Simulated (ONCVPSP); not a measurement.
# PBE ONCV dataset for protactinium (Pa), fully relativistic all-electron reference.

- Element: Pa (Z = 91)
- Generator: ONCVPSP 4.0.1
- Type: optimised norm-conserving Vanderbilt (ONCV)
- Functional: PBE
- Relativity: fully relativistic
- Frozen core: [Xe] 4f14
- Valence charge: 23
- Reference configuration: 5d10 5f2 6s2 6p6 6d1 7s1 (charge +1)
- Partial waves: 6s+7s: rc 2.60 bohr, ncon 4, nbas 9, qcut 3.7 1/bohr, 2 projectors; 6p: rc 2.50 bohr, ncon 4, nbas 9, qcut 4.4 1/bohr, 1 projector; 5d+6d: rc 1.55 bohr, ncon 4, nbas 9, qcut 9.3 1/bohr, 2 projectors; 5f: rc 1.95 bohr, ncon 5, nbas 10, qcut 8.3 1/bohr, 2 projectors, debl 3.5 Ha
- Local potential: polynomial inside 1.00 bohr (lpopt 3, dvloc0 1 Ha)
- Core correction: Teter function fitted to the true core (icmod 2), fcfact 0.15

Open shells are filled in proportion to 2j + 1.

Problem. Does the generator finish with these settings?

Solution. Yes, a potential is produced and its reference levels are reproduced.

Problem. Estimate the cutoffs (Ha) at which the residual kinetic energy of the hardest occupied pseudo-wave falls to 1 and 0.1 mHa per electron.

Solution. 36 Ha and 40 Ha.

Problem. What does a ghost test show?

Solution. Ghosts flagged at negative energy: s at -176.2 eV, p3/2 at -130.9 eV, f7/2 at -5777.9 eV, p1/2 at -95.9 eV, f5/2 at -584.6 eV; no localised positive-energy state flagged. A true bound ghost makes a file unfit for plane-wave use.

Problem. Tests: 5d10 5f2 6s2 6p6 6d1 7s2; 5d10 5f2 6s2 6p6 6d1 7s0; 5d10 5f2 6s2 6p6 6d0 7s0; 5d10 5f1 6s2 6p6 6d0 7s0. Which has the largest error in its energy relative to the reference configuration, and how large is it?

Solution. 5d10 5f1 6s2 6p6 6d0 7s0, with +107 meV (all-electron minus pseudo) on +60.45 eV.

Time and hardware: the ONCVPSP run behind this took 11 s of wall time on one thread (processor not recorded).
